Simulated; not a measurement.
Results of a calculation; reference values are marked as such.
Species: the lanthanum ion La2+. Configuration: [Xe] 5d1. Level of theory: Dirac Kohn-Sham, LDA (Slater exchange, Perdew-Zunger correlation), spin-unpolarised, spherical densities, point nucleus; open shells fill j = l - 1/2 first (a radial shooting solver on a logarithmic mesh with Libxc functionals).

Normalised radial functions P(r) = r R(r) (large component), r in bohr:

r	4d3/2	5p3/2	5d3/2
0.003273	0.0002	0.0042	0.0001
0.004365	0.0004	0.0071	0.0001
0.005869	0.0008	0.0121	0.0002
0.007828	0.0017	0.0201	0.0005
0.01052	0.0037	0.0332	0.0011
0.01404	0.0078	0.0527	0.0023
0.01872	0.0162	0.0806	0.0047
0.02517	0.0338	0.1184	0.0098
0.03357	0.0669	0.1605	0.0195
0.04514	0.1288	0.1971	0.0375
0.0602	0.2294	0.2033	0.0667
0.08029	0.3767	0.1508	0.1092
0.108	0.5583	0.0167	0.1611
0.144	0.6979	-0.1636	0.1993
0.1936	0.6767	-0.2941	0.1879
0.2582	0.3723	-0.2319	0.0915
0.3444	-0.2147	0.0530	-0.0846
0.463	-0.8861	0.3830	-0.2652
0.6175	-1.2525	0.4161	-0.3077
0.8302	-1.1427	0.0196	-0.1317
1.107	-0.7275	-0.5306	0.1947
1.489	-0.3120	-0.8524	0.5223
1.986	-0.0892	-0.7671	0.6816
2.648	-0.0152	-0.4562	0.6323
3.561	-0.0012	-0.1712	0.4281
4.749	0.0000	-0.0392	0.2071
6.385	0.0000	-0.0043	0.0624
8.516	0.0000	-0.0002	0.0109

4d3/2: eigenvalue -118.24 eV, 1 radial node at r = 0.313 bohr, <r> = 0.762 bohr, 90 % of the charge inside 1.15 bohr. 5p3/2: eigenvalue -34.228 eV, 3 radial nodes at r = 0.111, 0.330, 0.839 bohr, <r> = 1.81 bohr, 90 % of the charge inside 2.64 bohr. 5d3/2: eigenvalue -14.975 eV, 2 radial nodes at r = 0.303, 0.941 bohr, <r> = 2.57 bohr, 90 % of the charge inside 3.87 bohr.

The run behind this took 0.23 s of wall time on one thread (processor not recorded).
